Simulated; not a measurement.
Reactions of BH$_{5}$SSeSi (`SB[SiH2][SeH]`).

Calculated with an electronic-structure code (gas phase, PBE0-D4/def2-TZVP geometries, no zero-point term in ΔE). CCSD(T)/CBS is the MP2 limit (def2-TZVPP, def2-QZVPP) plus CCSD(T) − MP2 in def2-TZVPP, frozen cores. This one scheme is used for every species, atoms too. DFT in def2-TZVPP. B3LYP here is the variant with VWN-RPA as its local correlation; programs differ in this. No spin–orbit coupling; open shells (•) take unrestricted orbitals. Spin–orbit coupling would lower the free atoms: a little for B, S, Si; clearly for Se. For Se outer-core shells are correlated without core-valence functions, so the limit isn't a true one: a few kJ/mol of doubt a bond, and 10 to 20 or more in all where bonds break to atoms. Scalar relativity is left out up to krypton. Each species was taken in one conformer, which may not be the lowest.

```tsv
reaction	ωB97X-V (kJ/mol)	ωB97M-V (kJ/mol)	B3LYP-D4 (kJ/mol)
`SB[SiH2][SeH]` + `BS` → `BSBS` + `[SiH3][SeH]`	-59	-60	-57
`SB[SiH2][SeH]` + `CCF` → `CC[SiH2][SeH]` + `FBS`	-203	-211	-203
`SB[SiH2][SeH]` → `[BH]S`• + `[SiH2][SeH]`•	377	377	354
`SB[SiH2][SeH]` + `[SiH3][SiH2]Cl` → `Cl[SiH2][SeH]` + `[SiH3][SiH2]BS`	-5	-6	-5
`SB[SiH2][SeH]` + CH₄ → `C[SiH2]BS` + H₂Se	69	69	73
`SB[SiH2][SeH]` + `C[SiH2]N` → `C[SiH2][SiH2][SeH]` + `NBS`	-81	-79	-82
`SB[SiH2][SeH]` → B• + 5 H• + S• + Se• + Si•	2743	2726	2718
`SB[SiH2][SeH]` + `O[SiH3]` → `[SiH3]O[SiH2]BS` + H₂Se	-47	-47	-50
`SB[SiH2][SeH]` + SiH₄ → `[SiH3][SiH2]BS` + H₂Se	52	57	53
`SB[SiH2][SeH]` + NH₃ → `NB[SiH2][SeH]` + H₂S	-44	-45	-44
```

Give the CCSD(T)/CBS values in the same order. (Estimate.)

The program gave: -60, -208, 375, -6, 74, -76, 2722, -44, 56, -39 kJ/mol.

Largest T1 diagnostic: 0.018, for `[BH]S`•.

Wall-clock times of runs on species here (3 to 12 atoms): PBE0-D4/def2-TZVPP single point (24 runs), 0.25 to 4.4 s each; wB97X-V/def2-TZVPP single point (24 runs), 0.45 to 11 s each; PBE0-D4/def2-TZVP relaxation (24 runs), 0.6 to 55 s each; PBE0-D4/def2-TZVP vibrational analysis (20 runs), 1.7 s to 3.4 min each. They ran on 2 to 4 threads of various AMD EPYC, Arm Neoverse and Intel Xeon processors (where recorded). Some hosts were shared with other jobs. The program was a development build.
